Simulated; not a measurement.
N2O, charge +1, doublet, at a GFN2-xTB geometry (a state made from the parent by changing its charge; the spin is typed, not shown lowest); PBE/aug-cc-pVDZ.

A correct input:

The program was given this input:
Input:
```yaml
crystal:
  periodic: [false, false, false]
  atoms:
    - {symbol: N, position_ang: [-0.00000000, -0.00000000, -1.18125411]}
    - {symbol: N, position_ang: [-0.00000000, -0.00000000, -0.04900305]}
    - {symbol: O, position_ang: [0.00000000, 0.00000000, 1.07647501]}
basis:
  gaussian:
    orbitals: aug-cc-pVDZ
hamiltonian:
  xc: pbe
total_charge: 1
magnetization: {spin_polarized: true, initial_magnetization: 1}
```

It converges to -184.03968 Eh.

Edit:
```diff
 magnetization: {spin_polarized: true, initial_magnetization: 1}
+accuracy: tight
```

Q: Predict the outcome of the edited job.

A: accuracy has a value that isn't offered. The program stops before any SCF cycle: `Error: YAML parse error: error: line 14 column 1: unknown variant 'tight', expected one of low, medium, high`.

Edit:
```diff
   atoms:
-    - {symbol: N, position_ang: [-0.00000000, -0.00000000, -1.18125411]}
+    - {symbol: N, position: [-0.00000000, -0.00000000, -1.18125411]}
```

Q: What happens when this is run?

A: position was typed without its unit. The program stops before any SCF cycle: `Error: invalid value for 'crystal.atoms': an atom of a molecule in open space has symbol and position_ang alone`.

Edit:
```diff
 crystal:
-  periodic: [false, false, false]
   atoms:
```

Q: What does the program do after this edit?

A: periodic was left out. The program stops before any SCF cycle: `Error: YAML parse error: error: line 2 column 3: crystal: missing field 'lattice' (a structure is typed as 'lattice' and 'atoms', a molecule's as 'atoms' in Å alone, or read from a run's directory, 'checkpoint')`.

Edit:
Input:
```diff
-    - {symbol: O, position_ang: [0.00000000, 0.00000000, 1.07647501]}
+    - {symbol: O, position_ang: [0.00000000, 0.00000000, 0.28864037]}
 basis:
```

Q: Predict the outcome of the edited job.

A: Two atoms were placed far too close. The run ends without an error, but with the wrong result: -165.24964 Eh against -184.03968 Eh for the correct input (18.79 Eh). <S^2> gives no warning: 0.752 against 0.757, both normal for a doublet.
